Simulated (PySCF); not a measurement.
Ligands exchanged one at a time, In OCH3-N(CH3)2. Gas-phase values, no solvent. One relaxed conformer stands for each flexible species; it need not be the lowest. Strings in code marks are SMILES.

The numbers are results of PBE0-D4/def2-TZVP // PBE0-D4/def2-SVP run with PySCF, not measurements. Delta-SCF ions had no search for a lower state. Excitations are Tamm–Dancoff values on a coarser integration grid. The basis has no diffuse functions, so Rydberg states are missing or too high.

| species | vertical ionisation energy (Delta-SCF) (eV) | brightest of the four lowest singlets (TDA) (eV) | S1 oscillator strength | S1 excitation (TDA) (eV) |
|---|---|---|---|---|
| 0 of 3 OCH3 replaced by N(CH3)2 (`C[O][In]([O]C)[O]C`) | 9.37 | ___ | ___ | 4.13 |
| 1 of 3 OCH3 replaced by N(CH3)2 (`C[O][In]([O]C)[N](C)C`) | 7.91 | – | 0.008 | 3.38 |
| 2 of 3 OCH3 replaced by N(CH3)2 (`C[O][In]([N](C)C)[N](C)C`) | ___ | 4.63 | 0.008 | 3.41 |
| 3 of 3 OCH3 replaced by N(CH3)2 | 7.12 | 4.52 | 0.009 | 3.63 |

Some entries are withheld; supply them.


- 0 of 3 OCH3 replaced by N(CH3)2 (`C[O][In]([O]C)[O]C`), brightest of the four lowest singlets (TDA) (eV): 4.83
- 0 of 3 OCH3 replaced by N(CH3)2 (`C[O][In]([O]C)[O]C`), S1 oscillator strength: 0.000
- 2 of 3 OCH3 replaced by N(CH3)2 (`C[O][In]([N](C)C)[N](C)C`), vertical ionisation energy (Delta-SCF) (eV): 7.33
